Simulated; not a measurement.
Species: C2H6Al, SMILES `[CH3][Al-][CH3]` (charge -1, multiplicity 1).

Give a relaxed geometry from PBE0-D3(BJ)/def2-TZVPD.

This is not unique; one that fits is the end point of this relaxation (other conformers can exist; outside a Z-matrix the atoms follow the SMILES, hydrogens last).
Cartesian coordinates (Å) in one orientation:
```xyz
9

C      1.530     0.161     0.066
Al     0.010    -0.286     1.359
C     -1.530    -0.176     0.016
H      2.527     0.179     0.520
H      1.548    -0.574    -0.756
H      1.351     1.145    -0.396
H     -2.522    -0.367     0.440
H     -1.365    -0.903    -0.796
H     -1.549     0.821    -0.453
```
